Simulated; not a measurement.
# Nudged elastic band run: BCl2H4NO

Input:

```yaml
crystal:
  periodic: [false, false, false]
  atoms:
    - { symbol: B, position_ang: [0.068014, -0.300508, 0.265205] }
    - { symbol: "N", position_ang: [0.073498, -0.342572, 1.670821] }
    - { symbol: H, position_ang: [-0.745485, -0.622771, 2.210783] }
    - { symbol: H, position_ang: [0.93729, -0.259018, 2.207572] }
    - { symbol: Cl, position_ang: [1.561013, -0.045419, -0.638546] }
    - { symbol: Cl, position_ang: [-1.462633, -0.59885, -0.597184] }
    - { symbol: O, position_ang: [-0.683551, 2.506614, 0.624628] }
    - { symbol: H, position_ang: [-1.447703, 2.1423, 0.140257] }
    - { symbol: H, position_ang: [-0.558742, 1.837227, 1.325263] }
basis:
  gaussian: { orbitals: def2-SVP }
hamiltonian:
  xc: pbe
  dispersion: d4
neb:
  order_check: false
  images: 5
  f_tol: 0.03
  max_iterations: 60
  final_atoms:
    - { symbol: B, position_ang: [-0.31708887, 0.52927585, 0.23677779] }
    - { symbol: "N", position_ang: [0.01389008, 0.13746881, 1.7857622] }
    - { symbol: H, position_ang: [-0.8644384, -0.00031415, 2.30918763] }
    - { symbol: H, position_ang: [0.5600755, -0.73472052, 1.81422722] }
    - { symbol: Cl, position_ang: [1.36939148, 0.60941214, -0.575917] }
    - { symbol: Cl, position_ang: [-1.30260604, -0.93306433, -0.39602999] }
    - { symbol: O, position_ang: [-1.01246132, 1.74542607, 0.34215207] }
    - { symbol: H, position_ang: [-1.26807385, 2.07340591, -0.53639145] }
    - { symbol: H, position_ang: [0.56301245, 0.89011322, 2.22903053] }
  initial_path:
    images:
      - { positions_ang: [[0.068014, -0.300508, 0.265205], [0.073498, -0.342572, 1.670821], [-0.745485, -0.622771, 2.210783], [0.93729, -0.259018, 2.207572], [1.561013, -0.045419, -0.638546], [-1.462633, -0.59885, -0.597184], [-0.683551, 2.506614, 0.624628], [-1.447703, 2.1423, 0.140257], [-0.558742, 1.837227, 1.325263]] }
      - { positions_ang: [[0.04539009, -0.19883855, 0.17592552], [0.04872672, -0.2305418, 1.74632553], [-0.78973363, -0.50863372, 2.28229468], [0.91688155, -0.08558877, 2.28149243], [1.57781227, -0.02728195, -0.73630086], [-1.5118181, -0.39564698, -0.70926432], [-0.62129628, 2.18648622, 0.59816406], [-1.44067137, 2.00890667, 0.16113592], [-0.48359025, 1.56814187, 1.40902603]] }
      - { positions_ang: [[0.02276618, -0.09716911, 0.08664605], [0.02395544, -0.1185116, 1.82183006], [-0.83398225, -0.39449644, 2.35380636], [0.8964731, 0.08784047, 2.35541286], [1.59461153, -0.00914489, -0.83405573], [-1.56100321, -0.19244395, -0.82134464], [-0.55904156, 1.86635844, 0.57170013], [-1.43363974, 1.87551334, 0.18201484], [-0.40843849, 1.29905674, 1.49278906]] }
      - { positions_ang: [[0.00014227, 0.00450034, -0.00263343], [-0.00081585, -0.0064814, 1.89733459], [-0.87823088, -0.28035916, 2.42531805], [0.87606466, 0.2612697, 2.4293333], [1.6114108, 0.00899216, -0.93181059], [-1.61018831, 0.01075907, -0.93342497], [-0.49678684, 1.54623066, 0.54523619], [-1.42660811, 1.74212002, 0.20289376], [-0.33328674, 1.02997161, 1.57655209]] }
      - { positions_ang: [[-0.10560144, 0.17942551, 0.07717031], [0.00408613, 0.041502, 1.8601438], [-0.87363339, -0.18701082, 2.38660791], [0.77073494, -0.07072704, 2.22429794], [1.53073769, 0.20913215, -0.81317939], [-1.50766089, -0.30384873, -0.75429331], [-0.66867833, 1.61262913, 0.47754149], [-1.37376335, 1.85254865, -0.04353464], [-0.03452035, 0.98335215, 1.79404491]] }
      - { positions_ang: [[-0.21134516, 0.35435068, 0.15697405], [0.0089881, 0.08948541, 1.822953], [-0.8690359, -0.09366249, 2.34789777], [0.66540522, -0.40272378, 2.01926258], [1.45006458, 0.40927215, -0.69454819], [-1.40513347, -0.61845653, -0.57516165], [-0.84056983, 1.6790276, 0.40984678], [-1.3209186, 1.96297728, -0.28996305], [0.26424605, 0.93673269, 2.01153772]] }
      - { positions_ang: [[-0.31708887, 0.52927585, 0.23677779], [0.01389008, 0.13746881, 1.7857622], [-0.8644384, -0.00031415, 2.30918763], [0.5600755, -0.73472052, 1.81422722], [1.36939148, 0.60941214, -0.575917], [-1.30260604, -0.93306433, -0.39602999], [-1.01246132, 1.74542607, 0.34215207], [-1.26807385, 2.07340591, -0.53639145], [0.56301245, 0.89011322, 2.22903053]] }
```

Run as:

```bash
$ dft run input.yaml --threads 2 --pin off --max-ram 3072MiB --backend cpu --events-out ev --progress --plain --runs-dir out
```

Output, in part (warnings, iteration lines, the closing report on the highest movable image, with atoms numbered from 0):

```
NEB end point (image 0): max|allowed force component| = 1.857e-2 eV/Å (the criterion of neb.relax_end_points is 1.000e-2)
NEB end point (image 6): max|allowed force component| = 2.894e-2 eV/Å (the criterion of neb.relax_end_points is 1.000e-2)
NEB iter   1: max|band force component| = 1.237e1 eV/Å  barrier→ = 3.1831 eV  barrier← = 4.0776 eV  Δτ_max = 0.2000 Å  (200 SCF iters)
NEB iter   2: max|band force component| = 2.841e0 eV/Å  barrier→ = 1.4691 eV  barrier← = 2.3636 eV  Δτ_max = 0.2000 Å  (172 SCF iters)
NEB iter   3: max|band force component| = 2.238e0 eV/Å  barrier→ = 0.6847 eV  barrier← = 1.5791 eV  Δτ_max = 0.1935 Å  (165 SCF iters)
NEB iter   4: max|band force component| = 2.356e0 eV/Å  barrier→ = 0.5796 eV  barrier← = 1.4741 eV  Δτ_max = 0.1007 Å  (163 SCF iters)
NEB iter   5: max|band force component| = 1.039e0 eV/Å  barrier→ = 0.3813 eV  barrier← = 1.2758 eV  Δτ_max = 0.2000 Å  (149 SCF iters)
NEB iter   6: max|band force component| = 7.901e-1 eV/Å  barrier→ = 0.2448 eV  barrier← = 1.1393 eV  Δτ_max = 0.2000 Å  (142 SCF iters)
NEB iter   7: max|band force component| = 5.370e-1 eV/Å  barrier→ = 0.2450 eV  barrier← = 1.1395 eV  CI = image 2  Δτ_max = 0.0797 Å  (147 SCF iters)
NEB iter   8: max|band force component| = 2.712e-1 eV/Å  barrier→ = 0.2229 eV  barrier← = 1.1174 eV  CI = image 2  Δτ_max = 0.0394 Å  (141 SCF iters)
NEB iter   9: max|band force component| = 3.230e-1 eV/Å  barrier→ = 0.2223 eV  barrier← = 1.1168 eV  CI = image 2  Δτ_max = 0.0184 Å  (143 SCF iters)
NEB iter  10: max|band force component| = 1.185e-1 eV/Å  barrier→ = 0.2215 eV  barrier← = 1.1160 eV  CI = image 2  Δτ_max = 0.0197 Å  (145 SCF iters)
NEB iter  11: max|band force component| = 5.239e-2 eV/Å  barrier→ = 0.2209 eV  barrier← = 1.1154 eV  CI = image 2  Δτ_max = 0.0396 Å  (145 SCF iters)
NEB iter  12: max|band force component| = 1.105e-1 eV/Å  barrier→ = 0.2208 eV  barrier← = 1.1152 eV  CI = image 2  Δτ_max = 0.0196 Å  (139 SCF iters)
NEB iter  13: max|band force component| = 3.330e-2 eV/Å  barrier→ = 0.2207 eV  barrier← = 1.1152 eV  CI = image 2  Δτ_max = 0.0391 Å  (141 SCF iters)
NEB iter  14: max|band force component| = 1.696e-1 eV/Å  barrier→ = 0.2207 eV  barrier← = 1.1152 eV  CI = image 2  Δτ_max = 0.0197 Å  (115 SCF iters)
NEB iter  15: max|band force component| = 4.049e-2 eV/Å  barrier→ = 0.2207 eV  barrier← = 1.1152 eV  CI = image 2  Δτ_max = 0.0270 Å  (112 SCF iters)
NEB iter  16: max|band force component| = 2.074e-2 eV/Å  barrier→ = 0.2207 eV  barrier← = 1.1152 eV  CI = image 2  Δτ_max = 0.0000 Å  (254 SCF iters)
Total energy: -29301.03977365 eV, -1076.7933507236 hartree
Atom 0 at    -0.093436     0.272019     0.245669 Å, force    -0.000203    -0.000581    -0.000736 eV/Å
Atom 1 at    -0.060322     0.055476     1.783366 Å, force    -0.000058    -0.000695     0.001063 eV/Å
Atom 2 at    -0.739609    -0.626332     2.138140 Å, force    -0.000190     0.000347    -0.000415 eV/Å
Atom 3 at     0.867530    -0.147816     2.172471 Å, force     0.000508     0.000569    -0.000152 eV/Å
Atom 4 at     1.502284     0.062451    -0.592915 Å, force    -0.000147     0.000190    -0.000032 eV/Å
Atom 5 at    -1.545482    -0.532478    -0.550574 Å, force     0.000240     0.000343     0.000042 eV/Å
Atom 6 at    -0.425359     1.832834     0.424732 Å, force    -0.000145    -0.001274     0.000839 eV/Å
Atom 7 at    -1.328702     2.003160     0.087184 Å, force    -0.000050     0.000678    -0.000589 eV/Å
Atom 8 at    -0.435202     1.397689     1.500725 Å, force     0.000046     0.000422    -0.000020 eV/Å
Dipole moment:    -0.297941     0.197161     0.684705 e Å
```

The run converged. A vibrational analysis at the climbing image gives one clearly imaginary mode, 937i cm⁻¹: a first-order saddle point. The orbitals stay closed-shell, which can raise the energy where a bond breaks towards radicals; this wasn't checked here.

Final band (atoms are numbered from 1 in the order of the input):

```
image  path coordinate (Å)  energy (eV)  O7–H9 (Å)  B1–O7 (Å)  N2–H9 (Å)
    0                 0.00        0.000       0.98       2.93       2.30
    1                 0.70        0.088       0.98       2.10       2.17
    2                 1.40        0.221       1.16       1.61       1.42
    3                 2.12       -0.640       1.96       1.43       1.04
    4                 2.84       -0.856       2.27       1.41       1.03
    5                 3.56       -0.882       2.40       1.41       1.03
    6                 4.28       -0.894       2.60       1.40       1.03
```

Time of the run: 2.4 min on 2 threads of Arm Neoverse V1, with other jobs on the host, peak memory 0.14 GiB.
